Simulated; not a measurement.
## Strength of the C–C bond: C3H9B → BH(CH2)(CH3) + CH3

Species: C3H9B `CBCC`, singlet; BH(CH2)(CH3), doublet; CH3 (methyl radical) `[CH3]`, doublet. 

Shapes, held fixed at every level: PBE0-D4/def2-TZVP. Flexible molecules stand in one conformer, not always the lowest. Programs: an electronic-structure code. The zero-point and thermal change to 298 K, harmonic and unscaled (PBE0-D4/def2-TZVP), is -23.1 kJ/mol.

| level | kind | ΔH(298 K) (kJ/mol) | less CCSD(T)/CBS estimate | core time (sum over the molecules) |
| --- | --- | --- | --- | --- |
| PBE-D4/def2-TZVPP | GGA | +339.6 | 0.0 | 9.9 s |
| r2SCAN-D4/def2-TZVPP | meta-GGA | +308.4 | -31.2 | 16 s |
| B3LYP-D4/def2-TZVPP | global hybrid | +318.9 | -20.7 | 14 s |
| BHLYP-D4/def2-TZVPP | global hybrid | +308.0 | -31.6 | 10 s |
| r2SCAN0-D4/def2-TZVPP | global hybrid | +306.9 | -32.7 | 16 s |
| B2PLYP/def2-TZVPP | double hybrid | +321.2 | -18.4 | 18 s |
| CCSD(T)/def2-SVP | coupled cluster or CI | +332.3 | -7.3 | 13 s |
| CCSD(T)/CBS estimate | coupled cluster or CI | +339.6 | 0.0 | 13 min |

The highest level, CCSD(T)/CBS estimate, gives ΔH(298 K) = +339.6 kJ/mol; the levels span +306.9 to +339.6. The column of differences is taken from that level and isn't an error. No measured value is set beside it here. Open shells run unrestricted unless RO is named. The CBS estimate extrapolates MP2 from def2-TZVPP and def2-QZVPP and adds CCSD(T) − MP2 in the triple-zeta set, cores frozen. Core time is wall time times threads, on shared x86 and Arm servers, and rough.

Time and hardware: 24 of the runs behind this (inputs of 4 to 13 atoms) took 0.35 s to 2.7 min of wall time each (median 2.4 s), on 2 threads (processor not recorded). Of these: BHLYP-D4/def2-TZVPP single point (3 runs), 0.35 to 3.1 s each; PBE0-D4/def2-TZVP vibrational analysis (3 runs), 3.1 s to 2.7 min each. The times give a sense of scale, and aren't a controlled comparison. The program was a development build.
